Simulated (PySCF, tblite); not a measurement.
Isomers of C5H3F3NO (doublet state), one GFN2-xTB conformer each. Single-point energies are computed at B3LYP/pcH-1 (PySCF, gas phase, no added dispersion term), electronic only. GFN2-xTB treats the open shell by occupation alone, and not every SCF solution was tested for stability.

Question: Rank them by B3LYP/pcH-1 energy, lowest first (kJ/mol).
A. `[NH:1][C:2](=[O:3])/[CH:4]=[CH:5]/[C:6]([F:7])=[C:8]([F:9])[F:10]` (doublet state) with H–N1–C2–O3 0°, N1–C2–C4–C5 180°, C4–C5–C6–F7 0°
B. `[NH2:1][C:2](=[O:3])/[C:4]=[CH:5]\[C:6]([F:7])=[C:8]([F:9])[F:10]` (doublet state) with H–N1–C2–O3 -9° and -169°, N1–C2–C4–C5 -119°, C4–C5–C6–F7 5°
C. `[NH2:1][C:2](=[O:3])/[CH:4]=[C:5]\[C:6]([F:7])=[C:8]([F:9])[F:10]` (doublet state) with H–N1–C2–O3 -178° and 0°, N1–C2–C4–C5 19°

Answer: C (0.0), B (29.8), A (34.5).

Neighbours under 21 kJ/mol apart (NC(=O)/[C]=C\C(F)=C(F)F and [NH]C(=O)/C=C/C(F)=C(F)F) can change places with a better method, another conformer or zero-point energy. GFN2-xTB itself gives, in the same order: 0.0, 40.9, 41.1. Both levels put the same isomer lowest; measured from each level's own lowest isomer, the values differ by up to 11.1 kJ/mol (NC(=O)/[C]=C\C(F)=C(F)F: 40.9 against 29.8).

What happens when harmonic zero-point energies from GFN2-xTB frequencies are added?

```tsv
SMILES	ZPE (kJ/mol)	electronic (kJ/mol)	with ZPE (kJ/mol)
NC(=O)/C=[C]\C(F)=C(F)F	188.3	0.0	0.0
NC(=O)/[C]=C\C(F)=C(F)F	188.9	29.8	30.4
[NH]C(=O)/C=C/C(F)=C(F)F	190.4	34.5	36.5
```

The zero-point energies span 2.1 kJ/mol. The order is unchanged.

As an exercise, what shares would exp(−E/RT) give at 2000 K from these electronic energies alone (no entropy, no degeneracies)?

RT = 16.629 kJ/mol: NC(=O)/C=[C]\C(F)=C(F)F 77.4 %, NC(=O)/[C]=C\C(F)=C(F)F 12.9 %, [NH]C(=O)/C=C/C(F)=C(F)F 9.7 %.

Wall times with 13 atoms in the input: PySCF (3 runs), 92 to 97 s each. They ran on one thread of Arm Neoverse V1 or Intel Xeon Platinum 8259CL. The times give a sense of scale. The hosts were shared, so the times are rough.
